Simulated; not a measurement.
The numbers below are computed, except where a source is named.
Ga I, 31 electrons, occupied as [Ar] 3d9.75 4s2 4p1 5s0.25 (fractional occupations, a model configuration). Level of theory: Dirac Kohn-Sham, PBE, spin-unpolarised, spherical densities, point nucleus; open shells fill j = l - 1/2 first (a radial shooting solver on a logarithmic mesh with Libxc functionals).

Radial electron density D(r) = 4 pi r^2 rho(r):

r (bohr)  D(r) (e/bohr)
0.007625          10.18
0.008947          12.81
0.01042           15.73
0.01222           19.21
0.01423           22.83
0.0167            26.80
0.01944           30.48
0.02281           33.93
0.02656           36.44
0.03092           37.88
0.03628           38.01
0.04224           36.84
0.04957           34.63
0.05771           32.34
0.06772           30.73
0.07884           30.87
0.09251           33.21
0.1077            37.07
0.1254            41.19
0.1471            43.78
0.1713            42.95
0.201             38.23
0.234             31.47
0.2746            24.78
0.3197            21.32
0.3752            21.59
0.4368            24.17
0.5084            26.37
0.5967            26.00
0.6946            22.64
0.8151            17.19
0.949             11.88
1.114             7.474
1.296             4.756
1.521             3.149
1.771             2.329
2.062             1.810
2.42              1.363
2.817            0.9739
3.306            0.6207
3.848            0.3699
4.516            0.2012
5.257            0.1131
6.169           0.06778
7.182           0.04755
8.361           0.03595
9.812           0.02584
11.42           0.01681
13.4           0.008986
15.61          0.004030
18.31          0.001329
21.32         0.0003472

D(r) has 3 maxima, at r = 0.0340, 0.153, 0.542 bohr, and minima at 0.0722, 0.341 bohr, inside which lie 2.10, 10.91 electrons.

The run behind this took 0.13 s of wall time on one thread of Arm Neoverse V2. The host was shared, so the time is rough.
